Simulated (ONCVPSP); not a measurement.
**Configuration tests for americium (Am) (ONCV)**

| Item | Value |
| --- | --- |
| Element | Am |
| Generator | ONCVPSP 4.0.1 |
| Type | optimised norm-conserving Vanderbilt (ONCV) |
| Functional | PBE |
| Relativity | fully relativistic |
| Frozen core | [Xe] 4f14 5d10 |
| Valence charge | 17 |
| Reference configuration | 5f7 6s2 6p6 7s2 |
| Partial waves | 6s+7s: rc 2.05 bohr, ncon 4, nbas 7, qcut 4.5 1/bohr, 3 projectors, debl 2.6 Ha; 6p: rc 2.90 bohr, ncon 5, nbas 8, qcut 3.8 1/bohr, 2 projectors, debl 1.8 Ha; d scattering state at 0.12 Ha: rc 2.80 bohr, ncon 4, nbas 7, qcut 2.9 1/bohr, 2 projectors, debl 0.6 Ha; 5f: rc 1.50 bohr, ncon 3, nbas 8, qcut 12 1/bohr, 2 projectors, debl 3.1 Ha |
| Local potential | polynomial inside 1.35 bohr (lpopt 5, dvloc0 -1 Ha) |
| Core correction | Teter function, fcfact 5.5, rcfact 1.5 |

Open shells are filled in proportion to 2j + 1.

In the d channel the program set the typed energies aside and used 0.050, 0.650 Ha (j = l + 1/2; the other j can differ).

Energies are relative to the spin-unpolarised reference configuration 5f7 6s2 6p6 7s2; without spin polarisation the order of configurations can differ from experiment. Not all tests gave a result: 1 of 4 tests not solved or not reliable.

| valence configuration | charge | ΔE all-electron (eV) | error AE − PS (meV) |
| --- | --- | --- | --- |
| 5f7 6s2 6p6 7s1 | +1 | 6.415 | +1.6 |
| 5f7 6s2 6p6 7s0 | +2 | 18.301 | +0.3 |
| 5f6 6s2 6p6 7s2 | +1 | 7.730 | +20 |

Note: no bound ghost flagged; GHOST(+) flagged for p3/2 at 34.4 eV, s at 61.5 eV, p1/2 at 76.0 eV, d5/2 at 100.2 eV.

Timing: the ONCVPSP run behind this needed 11 s of wall time on one thread (processor not recorded).
